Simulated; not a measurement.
Input:

Input:
```yaml
crystal:
  periodic: [false, false, false]
  atoms:
    - {symbol: Na, position_ang: [-0.94533733, -0.37410491, -0.72509004]}
    - {symbol: O, position_ang: [1.15903644, 0.34829250, 0.88122968]}
    - {symbol: H, position_ang: [1.12641913, 1.32881402, 0.92615296]}
basis:
  gaussian:
    orbitals: 6-31G*
magnetization: {spin_polarized: true, initial_magnetization: 2}
correlation: {method: ccsd_t, electrons: outside_noble_gas}
```

### Question
Predict the final energy.

### Answer
-237.38625 Eh (CCSD(T)/6-31G*). This is the triplet state of NaOH, on an unrestricted reference; the molecule's ground state is a closed-shell singlet with a much shorter Na–O bond.
